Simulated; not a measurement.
Results of a calculation; reference values are marked as such.
U3+, 89 electrons, occupied as [Rn] 5f3 (the NIST ground configuration).

Level of theory: scalar-relativistic Kohn-Sham, PBE, spin-unpolarised, spherical densities, finite nucleus; Fermi nuclear charge, rms radius 5.8571 fm (a radial shooting solver on a logarithmic mesh with Libxc functionals).

Energy parts (eV):
| part | energy |
|---|---|
| total | -760831.43 |
| kinetic | 893496.18 |
| electron-nucleus | -1922745.60 |
| Hartree | 281235.27 |
| exchange-correlation | -12817.28 |

Orbitals (lengths in bohr, moments of r in powers of bohr; r(90%) holds 90 % of the orbital's charge):
[
 {"orbital": "1s", "occ.": "2", "eigenvalue (eV)": "-115942.5", "r(90%)": "0.0253"},
 {"orbital": "2s", "occ.": "2", "eigenvalue (eV)": "-21699.92", "r(90%)": "0.0896"},
 {"orbital": "2p", "occ.": "6", "eigenvalue (eV)": "-18046.38", "r(90%)": "0.0874"},
 {"orbital": "3s", "occ.": "2", "eigenvalue (eV)": "-5496.303", "r(90%)": "0.217"},
 {"orbital": "3p", "occ.": "6", "eigenvalue (eV)": "-4481.345", "r(90%)": "0.228"},
 {"orbital": "3d", "occ.": "10", "eigenvalue (eV)": "-3597.283", "r(90%)": "0.214"},
 {"orbital": "4s", "occ.": "2", "eigenvalue (eV)": "-1417.481", "r(90%)": "0.458"},
 {"orbital": "4p", "occ.": "6", "eigenvalue (eV)": "-1085.700", "r(90%)": "0.498"},
 {"orbital": "4d", "occ.": "10", "eigenvalue (eV)": "-750.6443", "r(90%)": "0.529"},
 {"orbital": "4f", "occ.": "14", "eigenvalue (eV)": "-395.5016", "r(90%)": "0.549"},
 {"orbital": "5s", "occ.": "2", "eigenvalue (eV)": "-332.4000", "r(90%)": "0.941"},
 {"orbital": "5p", "occ.": "6", "eigenvalue (eV)": "-229.8748", "r(90%)": "1.07"},
 {"orbital": "5d", "occ.": "10", "eigenvalue (eV)": "-121.6378", "r(90%)": "1.29"},
 {"orbital": "5f", "occ.": "3", "eigenvalue (eV)": "-25.7257", "r(90%)": "2.26"},
 {"orbital": "6s", "occ.": "2", "eigenvalue (eV)": "-70.3748", "r(90%)": "2.08"},
 {"orbital": "6p", "occ.": "6", "eigenvalue (eV)": "-45.5166", "r(90%)": "2.55"}
]

The highest occupied level is 5f at -25.726 eV. Summed over all electrons, <r^2> = 52.07 bohr^2, which gives a Langevin (diamagnetic) susceptibility term of -41.2 x 10^-6 cm^3/mol. The electron density at the nucleus is 6.766e+06 e/bohr^3 (large components only). The density falls to 0.001 e/bohr^3 at r = 3.60 bohr. For comparison, the ionisation energy in NIST's Atomic Spectra Database is 37 eV (measured). In exact Kohn-Sham theory the highest level is minus the ionisation energy, but local and semilocal functionals leave it too shallow, through self-interaction and a potential that decays too fast; potentials with the right tail come closer.

Beside tabulated values, note that spin-unpolarised runs miss the spin-polarisation part of the exchange energy of open shells, and scalar-relativistic runs lack spin-orbit coupling.

The run behind this took 0.23 s on one thread (processor not recorded).
